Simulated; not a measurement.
CH₆F₂N₂Si, SMILES `N[Si](N)(F)CF`. Charge 0, multiplicity 1.

```xyz
12

N    -0.8584   -1.4320    0.6936
Si   -0.3545   -0.1238   -0.2596
N    -0.9270    1.3290    0.3908
F    -0.8878   -0.4953   -1.7262
C     1.5100    0.0974   -0.4221
F     1.8091    1.3737   -0.9120
H    -1.0676   -2.3350    0.3062
H    -0.8244   -1.4276    1.6972
H    -1.8978    1.4687    0.6164
H    -0.4569    2.1920    0.1695
H     1.9513   -0.6375   -1.1033
H     2.0041   -0.0096    0.5495
```

Question: What are the harmonic wavenumbers in cm⁻¹ at PBE0-D4/def2-TZVP (finite differences of forces, unscaled)? (Estimate.)

Answer: The calculation gave: 65, 134, 193, 242, 247, 261, 288, 321, 394, 416, 429, 678, 748, 787, 804, 865, 932, 972, 1051, 1245, 1324, 1460, 1572, 1576, 3043, 3097, 3610, 3639, 3708, 3740.

Question: Is this a minimum?

Answer: Yes, all 30 modes are real.

Question: Give the ideal-gas thermochemistry at 298.15 K and 1 bar (rigid rotor, harmonic oscillator; point group C1, symmetry number 1).

Answer: Zero-point energy 226.3 kJ/mol; H(298) − E = 251.5 kJ/mol; entropy 373.6 J/(mol·K), of which translation 167.7, rotation 115.0, vibration 90.8; G(298) − E = 140.2 kJ/mol. Modes under 100 cm⁻¹ are hindered rotations or soft bends, so the harmonic entropy is rough.

Question: And at 400, 500, 600, 800 and 1000 K?

Answer: 
```json
{"T (K)": "400", "H − E (kJ/mol)": "266.3", "S (J/mol/K)": "416.0", "G − E (kJ/mol)": "99.9"}
{"T (K)": "500", "H − E (kJ/mol)": "282.8", "S (J/mol/K)": "452.7", "G − E (kJ/mol)": "56.4"}
{"T (K)": "600", "H − E (kJ/mol)": "300.8", "S (J/mol/K)": "485.4", "G − E (kJ/mol)": "9.5"}
{"T (K)": "800", "H − E (kJ/mol)": "340.1", "S (J/mol/K)": "541.9", "G − E (kJ/mol)": "-93.4"}
{"T (K)": "1000", "H − E (kJ/mol)": "382.8", "S (J/mol/K)": "589.5", "G − E (kJ/mol)": "-206.7"}
```

Wall-clock times of runs on this molecule (12 atoms): PBE0-D4/def2-TZVP relaxation, 2.9 min; PBE0-D4/def2-TZVP vibrational analysis, 5.9 min. They ran on 4 threads of Arm Neoverse N1 or Intel Xeon at 2.5 GHz. The hosts were shared, and the program was a development build.
